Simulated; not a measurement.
The numbers below are computed, except where a source is named.
Species: the moscovium ion Mc0.25+. Configuration: [Rn] 5f14 6d(3/2: 4, 5/2: 5.75) 7s2 7p3 (fractional occupations, a model configuration). Level of theory: Dirac Kohn-Sham, LDA (Slater exchange, Perdew-Wang correlation), spin-unpolarised, spherical densities, finite nucleus; open shells fill j = l - 1/2 first; Fermi nuclear charge, rms radius 6.1 fm (estimated from 0.836 A^(1/3) + 0.57 fm) (a radial shooting solver on a logarithmic mesh with Libxc functionals).

Normalised radial functions P(r) = r R(r) (large component), r in bohr:

```
   r/bohr * 6p3/2, o 7p1/2 (the largest magnitude, 1.05, reaches the edge; | marks zero, & curves that meet)
0.0007114                             &
0.0009797                             &
  0.00136                             *o
 0.001873                             *o
   0.0026                             *o
 0.003581                             |&
 0.004971                             |*o
 0.006845                             | &
 0.009502                             | o*
  0.01309                             | o  *
  0.01817                             | o   *
  0.02502                             |o    *
  0.03473                             o   *
  0.04782                           o *
  0.06639                       *  o  |
  0.09143                     *      o|
   0.1269                            *|  o
   0.1748                             |   o     *
   0.2426                            o|       *
   0.3341                    *  o     |
   0.4638             *             o |
   0.6388                             |   *   o
   0.8867                             |      o                  *
    1.221                        o    |                          *
    1.695            o                |             *
    2.334           o                 |   *
    3.241                 o           |*
    4.463                       o     *
    6.195                           o *
    8.532                             &
    11.84                             &
```

6p3/2: eigenvalue -75.305 eV, 4 radial nodes at r = 0.0469, 0.130, 0.288, 0.612 bohr, <r> = 1.14 bohr, 90 % of the charge inside 1.61 bohr. 7p1/2: eigenvalue -9.684 eV, 5 radial nodes at r = 0.0334, 0.103, 0.236, 0.492, 1.08 bohr, <r> = 2.50 bohr, 90 % of the charge inside 3.71 bohr.

Time and hardware: the calculation behind this took 0.28 s of wall time on one thread (processor not recorded).
